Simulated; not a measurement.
Trend from Ac to Lr: ionisation energy by Delta-SCF between NIST ground configurations, and size. Calculated with a radial shooting solver on a logarithmic mesh with Libxc functionals: Dirac Kohn-Sham, PBEsol, spin-unpolarised, spherical densities, point nucleus; open shells are shared between the two j in proportion to 2j + 1.

| species | configuration | configuration of the ion | IE (eV) | NIST (eV) | kind | outermost | <r> outermost (bohr) |
|---|---|---|---|---|---|---|---|
| Ac | [Rn] 6d1 7s2 | [Rn] 7s2 | 5.139 | 5.380 | exp. | 7s1/2 | 4.32 |
| Th | [Rn] 6d2 7s2 | [Rn] 6d1 7s2 | 6.217 | 6.307 | exp. | 7s1/2 | 4.05 |
| Pa | [Rn] 5f2 6d1 7s2 | [Rn] 5f2 7s2 | 5.417 | 5.9 | semi-emp. | 7s1/2 | 4.12 |
| U | [Rn] 5f3 6d1 7s2 | [Rn] 5f3 7s2 | 5.438 | 6.194 | exp. | 7s1/2 | 4.05 |
| Np | [Rn] 5f4 6d1 7s2 | [Rn] 5f4 6d1 7s1 | 6.865 | 6.266 | exp. | 7s1/2 | 3.98 |
| Pu | [Rn] 5f6 7s2 | [Rn] 5f6 7s1 | 6.378 | 6.026 | exp. | 7s1/2 | 4.10 |
| Am | [Rn] 5f7 7s2 | [Rn] 5f7 7s1 | 6.441 | 5.974 | exp. | 7s1/2 | 4.05 |
| Cm | [Rn] 5f7 6d1 7s2 | [Rn] 5f7 7s2 | 5.260 | 5.992 | exp. | 7s1/2 | 3.81 |
| Bk | [Rn] 5f9 7s2 | [Rn] 5f9 7s1 | 6.572 | 6.198 | exp. | 7s1/2 | 3.96 |
| Cf | [Rn] 5f10 7s2 | [Rn] 5f10 7s1 | 6.640 | 6.282 | exp. | 7s1/2 | 3.91 |
| Es | [Rn] 5f11 7s2 | [Rn] 5f11 7s1 | 6.711 | 6.368 | exp. | 7s1/2 | 3.87 |
| Fm | [Rn] 5f12 7s2 | [Rn] 5f12 7s1 | 6.783 | 6.5 | semi-emp. | 7s1/2 | 3.82 |
| Md | [Rn] 5f13 7s2 | [Rn] 5f13 7s1 | 6.857 | 6.6 | semi-emp. | 7s1/2 | 3.78 |
| No | [Rn] 5f14 7s2 | [Rn] 5f14 7s1 | 6.933 | 6.626 | exp. | 7s1/2 | 3.74 |
| Lr | [Rn] 5f14 7s2 7p1 | [Rn] 5f14 7s2 | 4.000 | 4.96 | exp. | 7p3/2 | 5.48 |

Reference values: NIST Atomic Spectra Database (exp. = measured, semi-emp. = semi-empirical, theory = theoretical value adopted there). Spin polarisation and multiplet splitting are left out, so open shells lie too high by an amount that depends on their filling. Sharing an open shell by 2j + 1 raises it above the true ground level by a part of the spin-orbit splitting, which enters the differences from NIST.

Beside tabulated values, note that spin-unpolarised runs miss the spin-polarisation part of the exchange energy of open shells.

Timing: 30 timed runs behind this took 0.26 to 0.33 s of wall time each (median 0.31 s), on one thread (processor not recorded).
